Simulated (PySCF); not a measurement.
# Highest orbital energy against ionisation energy along the halogens

Calculated with PySCF 2.14, no spin-orbit coupling. Each cell gives −ε(HOMO) / ΔSCF in eV; NIST values include spin-orbit coupling, (s) semi-empirical, (t) theoretical.

```csv
species,UHF,LDA,PBE,PBE0,r2SCAN,NIST (lowest levels)
"F⁺ (x2c-QZVPPall, spin-free X2C)",35.653 / 33.387,26.173 / 35.267,26.443 / 35.415,29.026 / 35.246,27.041 / 35.112,34.971
"Cl⁺ (x2c-QZVPPall, spin-free X2C)",23.641 / 22.577,18.332 / 23.964,18.353 / 23.828,19.935 / 23.823,18.715 / 23.797,23.814
"Br⁺ (x2c-QZVPPall, spin-free X2C)",21.098 / 20.239,16.621 / 21.663,16.508 / 21.375,17.913 / 21.384,16.887 / 21.455,21.591
"I⁺ (x2c-QZVPPall, spin-free X2C)",18.393 / 17.676,14.721 / 19.054,14.559 / 18.734,15.768 / 18.750,14.854 / 18.758,19.131
"At⁺ (x2c-QZVPPall, spin-free X2C)",17.316 / 16.654,13.975 / 18.087,13.765 / 17.738,14.899 / 17.739,14.014 / 17.679,17.88 ± 0.02 (s)
```

Q: How far is −ε(HOMO) from ΔSCF on average for each method, and why?

A: UHF 1.11 eV; LDA -5.64 eV; PBE -5.49 eV; PBE0 -3.88 eV; r2SCAN -5.06 eV. Hartree-Fock orbital energies lack relaxation and so exceed the ΔSCF value; semilocal functionals have convex E(N) from self-interaction, so their HOMO lies far too high; exact exchange moves hybrids part of the way back.
